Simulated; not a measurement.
Species: AlH₅S, charge 0, singlet. AlH5S (SMILES S.[AlH3]).
B3LYP-D3(BJ)/def2-TZVP minimum from the program:
```
Al
H 1 1.5882
H 1 1.5882 2 119.18
H 1 1.5892 2 118.58 3 158.15
S 1 2.5760 2 95.24 4 102.86
H 5 1.3447 1 98.16 2 -167.13
H 5 1.3447 6 93.02 1 -98.69
```

Total energies in hartree. Radicals and triplets start from unrestricted determinants; spin-orbit coupling is neglected. Cores are frozen in correlated methods. No relativity. Where a partner has so few electrons that a lower coupled-cluster level is exact, that level stands in.

```csv
species,HF/cc-pV(T+d)Z,CCSD(T)/cc-pV(T+d)Z,HF/cc-pV(Q+d)Z,CCSD(T)/cc-pV(Q+d)Z,CCSDT(Q)/cc-pV(T+d)Z
1: AlH5S (SMILES S.[AlH3]),-642.37470,-642.72449,-642.38146,-642.75130,-642.72613
2: Al (doublet),-241.87908,-241.93131,-241.88044,-241.93374,-241.93179
3: H (doublet),-0.49981,-0.49981,-0.49995,-0.49995,-0.49981
4: S (triplet),-397.50938,-397.65444,-397.51264,-397.66785,-397.65537
```

Q: Work out the atomisation energy (electronic, to ground-state atoms) in kcal/mol: take Hartree-Fock from cc-pV(Q+d)Z, extrapolate the CCSD(T) correlation energy as X^-3 (X = 3, 4), and add CCSDT(Q) - CCSD(T) in cc-pV(T+d)Z. 1 hartree = 627.51 kcal/mol.

A: 
Species 1: correlation (64·(-0.36984) - 27·(-0.34979))/37 = -0.38447; step -0.00164; E1 = -642.38146 + (-0.38447) + (-0.00164) = -642.76757
Species 2: correlation (64·(-0.05330) - 27·(-0.05223))/37 = -0.05408; step -0.00048; E2 = -241.88044 + (-0.05408) + (-0.00048) = -241.93500
Species 3: correlation (64·(0.00000) - 27·(0.00000))/37 = 0.00000; step +0.00000; E3 = -0.49995 + (0.00000) + (+0.00000) = -0.49995
Species 4: correlation (64·(-0.15521) - 27·(-0.14506))/37 = -0.16262; step -0.00093; E4 = -397.51264 + (-0.16262) + (-0.00093) = -397.67619
-1·E1 +1·E2 +5·E3 +1·E4 = 0.65663 hartree = 412.0 kcal/mol.
